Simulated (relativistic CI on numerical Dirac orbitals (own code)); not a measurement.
Calculated at this level of theory: Dirac-Coulomb-Breit CI, KLI orbitals optimised for each configuration, model QED (radiative potential, 1s self-energy scaled to tabulated hydrogen-like ionisation energies up to Z = 110 and extrapolated), valence Slater integrals scaled by 0.85, P86 correlation energy added to each configuration (own radial code, finite nucleus).

Configuration list (outside the closed core [Rn] 5f14 6d10): 7s2 7p, 7s2 7d, 7s2 8s, 7s 7p2, 7s2 8p, 7s2 9s, 7s2 8d, 7s2 9p, 7s2 6f, 7s2 10s, 7s2 7f, 7s2 5g, 7s2 9d, 7s2 10p, 7s2 8f, 7p3, 7s 7p 7d. Levels of other configurations are missing.

Correlation outside the listed configurations is missing or only estimated: errors of thousands of cm⁻¹ between configurations and terms are usual at this charge. Rates and lifetimes follow the computed energies and can be off by large factors. The fine structure of a lone outer electron comes out too small, for d and f at times inverted, and misplaced configurations move strength between like terms.

Outline of the computed level scheme of Fl II. Lowest level of each configuration: 7s2 7p 2P°_1/2 at 0.0000 eV; 7s 7p2 4P_1/2 at 9.1346 eV; 7s2 8s 2S_1/2 at 9.4683 eV; 7s2 8p 2P°_1/2 at 11.2507 eV; 7s2 7d 2D_3/2 at 11.4823 eV.

Some strong electric-dipole decays among the lowest 9 levels: 7s2 7d 2D_3/2 → 7s2 7p 2P°_1/2 (1.1e+09 s⁻¹); 7s2 8s 2S_1/2 → 7s2 7p 2P°_1/2 (9.4e+08 s⁻¹); 7s2 7d 2D_5/2 → 7s2 7p 2P°_3/2 (7.7e+08 s⁻¹); 7s2 8s 2S_1/2 → 7s2 7p 2P°_3/2 (4.6e+08 s⁻¹); 7s 7p2 4P_1/2 → 7s2 7p 2P°_1/2 (3.2e+08 s⁻¹); 7s 7p2 4P_3/2 → 7s2 7p 2P°_1/2 (1.9e+08 s⁻¹); 7s2 8p 2P°_3/2 → 7s2 8s 2S_1/2 (1.5e+08 s⁻¹); 7s2 7d 2D_3/2 → 7s2 7p 2P°_3/2 (1.5e+08 s⁻¹).

Rates of lines that live on the mixing of spin multiplicities can be off by large factors.

The calculation behind this took 3.4 s on one thread (processor not recorded).
